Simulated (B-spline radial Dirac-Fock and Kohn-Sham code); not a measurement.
# Form factor and incoherent scattering function of Es³⁷⁺

System: the Es³⁷⁺ ion in the configuration [Kr] 4d10 4f14 5s2.

Method: configuration-average Dirac-Fock orbitals. Computed with a radial atomic solver. f₀ is the Fourier transform of the spherical electron density, S the Waller-Hartree incoherent function, and s = sin θ/λ. The electron scattering factor follows from the Mott-Bethe formula f_e = 0.023934 Å⁻¹·(Z − f₀)/s².

```tsv
s (Å⁻¹)	f₀	S	f_e (Å)
0	62.000	0.000	–
0.05	61.920	0.069	354.991
0.1	61.680	0.272	89.321
0.15	61.284	0.605	40.119
0.2	60.737	1.057	22.895
0.25	60.045	1.616	14.918
0.3	59.216	2.268	10.580
0.35	58.260	2.998	7.960
0.4	57.189	3.790	6.254
0.45	56.014	4.629	5.081
0.5	54.747	5.503	4.237
0.6	51.991	7.310	3.125
0.7	49.027	9.146	2.441
0.8	45.953	10.972	1.984
0.9	42.860	12.771	1.659
1	39.825	14.536	1.416
1.1	36.909	16.258	1.228
1.2	34.157	17.930	1.078
1.4	29.257	21.086	0.852
1.6	25.227	23.964	0.690
1.8	22.033	26.583	0.569
2	19.564	29.002	0.475
2.5	15.632	34.441	0.319
3	13.354	39.055	0.228
3.5	11.581	42.713	0.171
4	9.960	45.510	0.133
5	7.322	49.469	0.088
6	5.754	52.234	0.062
```

f₀ starts at the number of electrons, 62, and has fallen to half at s ≈ 1.33 Å⁻¹. The sum of ⟨r²⟩ over the electrons is 4.357 bohr². For an ion f_e diverges as s goes to zero, because of the net charge.
